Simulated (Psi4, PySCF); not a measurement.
The PySCF input:
```python
from pyscf import gto, scf, dft

mol = gto.Mole()
mol.atom = '''
    N     0.00742982   -0.00202824    1.39890042
    C    -0.00729504    0.00199145   -1.37352275
    C     0.00593743    1.13226510    0.72050688
    C     0.00169873   -1.13434967    0.71724306
    C    -0.00577111   -1.19111707   -0.66858228
    C    -0.00131259    1.19305082   -0.66514919
    H    -0.01303551    0.00355852   -2.45435009
    H     0.01080092    2.03373642    1.31980399
    H     0.00318739   -2.03755505    1.31394154
    H    -0.01026046   -2.14122739   -1.18042206
    H    -0.00224565    2.14464139   -1.17425062
'''
mol.basis = '6-311g**'
mol.verbose = 4
mol.build()

mf = dft.RKS(mol)
mf.xc = 'camb3lyp'
mf.grids.atom_grid = (99, 590)
mf.grids.prune = None
mf.kernel()
```

### Question
Give the equivalent Psi4 input.

### Answer
One answer among several that fit: 
```
memory 2 GB

molecule {
0 1
  N     0.00742982   -0.00202824    1.39890042
  C    -0.00729504    0.00199145   -1.37352275
  C     0.00593743    1.13226510    0.72050688
  C     0.00169873   -1.13434967    0.71724306
  C    -0.00577111   -1.19111707   -0.66858228
  C    -0.00131259    1.19305082   -0.66514919
  H    -0.01303551    0.00355852   -2.45435009
  H     0.01080092    2.03373642    1.31980399
  H     0.00318739   -2.03755505    1.31394154
  H    -0.01026046   -2.14122739   -1.18042206
  H    -0.00224565    2.14464139   -1.17425062
}

set basis 6-311g**
set scf_type pk
set puream true
set d_convergence 1e-8
set dft_radial_points 99
set dft_spherical_points 590

energy('cam-b3lyp')
print_variables()
```

Both were run: PySCF gave -248.205440 Eh and Psi4 -248.205440 Eh, 0.000 mEh apart.
